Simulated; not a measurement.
Species: Bh2+. Configuration: [Rn] 5f14 6d3.5 7s1 6f0.5 (fractional occupations, a model configuration). All-electron calculation, scalar-relativistic Kohn-Sham, PBE, spin-polarised, spherical densities, finite nucleus; open shells are filled with parallel spins first (spin-orbit coupling, left out, can overturn this in heavy ions); Fermi nuclear charge, rms radius 5.97 fm (estimated from 0.836 A^(1/3) + 0.57 fm). Program: a radial shooting solver on a logarithmic mesh with Libxc functionals.

Unscreened Slater integrals over Kohn-Sham orbitals (eV). They are taken over the spin-up orbitals.

F0(6f,6f): 4.7348
F2(6f,6f): 2.4563
F4(6f,6f): 1.5937
F6(6f,6f): 1.1629
F0(6f,6d): 6.0602
F2(6f,6d): 1.6511
F4(6f,6d): 0.80244
G1(6f,6d): 1.1271
G3(6f,6d): 0.68778
G5(6f,6d): 0.48499
F0(6f,7s): 5.9225
G3(6f,7s): 1.2515
F0(6f,5f): 6.2226
F2(6f,5f): 0.48476
F4(6f,5f): 0.13572
F6(6f,5f): 0.073626
G0(6f,5f): 0.076809
G2(6f,5f): 0.084725
G4(6f,5f): 0.066185
G6(6f,5f): 0.052045
F0(6d,6d): 12.782
F2(6d,6d): 6.8557
F4(6d,6d): 4.5915
F0(6d,7s): 10.840
G2(6d,7s): 4.0235
F0(6d,5f): 15.929
F2(6d,5f): 4.7351
F4(6d,5f): 2.3672
G1(6d,5f): 1.8584
G3(6d,5f): 1.5761
G5(6d,5f): 1.2431
F0(7s,7s): 9.7992
F0(7s,5f): 12.403
G3(7s,5f): 0.63275
F0(5f,5f): 29.635
F2(5f,5f): 14.960
F4(5f,5f): 9.8988
F6(5f,5f): 7.3238

Derived for the open shells (J is the average intra-shell exchange parameter used in DFT+U). 6d: Racah B = F2/49 - 5 F4/441 = 0.08785 eV, C = 35 F4/441 = 0.3644 eV, C/B = 4.15, F4/F2 = 0.670, J = (F2 + F4)/14 = 0.8177 eV. 6f: F4/F2 = 0.649, F6/F2 = 0.473, J = (286 F2 + 195 F4 + 250 F6)/6435 = 0.2026 eV.

Timing: the run behind this took 0.49 s on one thread of Arm Neoverse N1. The host was shared with other jobs.
